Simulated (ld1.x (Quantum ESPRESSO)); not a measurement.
Np: variants of one TM potential

Base potential:

* Element: Np (Z = 93)
* Generator: ld1.x (Quantum ESPRESSO) 7.5
* Type: norm-conserving Troullier–Martins (Kleinman–Bylander form)
* Functional: PBEsol
* Relativity: fully relativistic
* Frozen core: [Xe] 4f14 5d10
* Valence charge: 15
* Reference configuration: 5f4 6s2 6p6 6d1 7s1.75 7p0 (charge +0.25)
* Partial waves: 6p (bound): rc 1.65 bohr; 6d (bound): rc 4.20 bohr; 5f (bound): rc 1.70 bohr; 6s (bound): rc 2.00 bohr
* Local potential: the s channel
* Core correction: none

Open shells are filled in proportion to 2j + 1 (rel_dist='average').

Occupied shells without a wave of their own: 7s. They enter only through the test configuration that unscreens the potential.

Cutoffs, loose and tight: the cutoffs (Ry, on a coarse ladder) from which the occupation-weighted sum of valence levels, in a spherical-Bessel basis at the reference potential, stays within 10 and 1 mRy of its value at 400 Ry. They do not see the model core or the augmentation charge, which bear on the density cutoff. Test errors are all-electron minus pseudo excitation energies from the reference, over the configurations 5f4 6s2 6p6 6d1 7s2 7p0; 5f4 6s2 6p6 6d1 7s1 7p0; 5f4 6s2 6p6 6d1 7s0 7p0; 5f3 6s2 6p6 6d2 7s1 7p0; 5f3 6s2 6p6 6d2 7s2 7p0; 5f4 6s2 6p6 6d0 7s2 7p1; 5f4 6s2 6p6 6d2 7s0 7p0. A dash means not determined; rows that change the core or the reference have their own tests. The largest error is taken over the tests solved by every variant that gives reliable tests at all: 5f3 6s2 6p6 6d2 7s1 7p0; 5f3 6s2 6p6 6d2 7s2 7p0; 5f4 6s2 6p6 6d1 7s0 7p0; 5f4 6s2 6p6 6d1 7s1 7p0; 5f4 6s2 6p6 6d2 7s0 7p0.

Cutoffs are not given where the Bessel-basis levels miss the radial ones by over 6 mRy, ghosts where they miss by over 20 mRy; a channel whose overlap is not positive is not tested.

| change | outcome | bound ghosts | largest test error (meV) |
| --- | --- | --- | --- |
| base | generated, misses its reference levels by 0.57 eV | not determined | -1531 |
| all radii scaled by about 0.89 (s 1.78, p 1.46, d 3.74, f 1.52 bohr) | generated, misses its reference levels by 0.19 eV | not determined | -515 |
| all radii scaled by about 1.04 (s 2.08, p 1.72, d 4.36, f 1.76 bohr) | failed: the pseudo-atom did not reach self-consistency | – | – |
| all radii scaled by about 1.09 (s 2.18, p 1.80, d 4.56, f 1.84 bohr) | failed: the pseudo-atom did not reach self-consistency | – | – |
| all radii scaled by about 1.19 (s 2.38, p 1.96, d 5.00, f 2.02 bohr) | failed: run_pseudo: Errors in PS-KS equation | – | – |
| all radii scaled by about 1.25 (s 2.50, p 2.06, d 5.24, f 2.12 bohr) | failed: the pseudo-atom did not reach self-consistency | – | – |
| all radii scaled by about 1.31 (s 2.62, p 2.16, d 5.48, f 2.22 bohr) | failed: the pseudo-atom did not reach self-consistency | – | – |
| all radii scaled by about 1.41 (s 2.82, p 2.32, d 5.90, f 2.38 bohr) | failed: the pseudo-atom did not reach self-consistency | – | – |

What comes out with this change to the base: all radii scaled by about 0.77 (s 1.54, p 1.28, d 3.24, f 1.32 bohr)?

outcome: generated; bound ghosts: not determined; largest test error (meV): -209.

What comes out with this change to the base: all radii scaled by about 0.82 (s 1.64, p 1.36, d 3.46, f 1.40 bohr)?

outcome: generated; bound ghosts: not determined; largest test error (meV): -280.

What comes out with this change to the base: all radii scaled by about 0.96 (s 1.92, p 1.58, d 4.04, f 1.64 bohr)?

outcome: generated, misses its reference levels by 0.37 eV; bound ghosts: not determined; largest test error (meV): -997.

Reading the sweep of the scale of all radii (base = 1) (base included, trends over the rows without a ghost): The generation fails at 1.04, 1.09, 1.19, 1.25, 1.31, 1.41.

Run times: 11 timed runs behind this (6 unconverged or failed) lasted 1.1 to 20 s of wall time each (median 4.8 s), on one thread (processor not recorded).
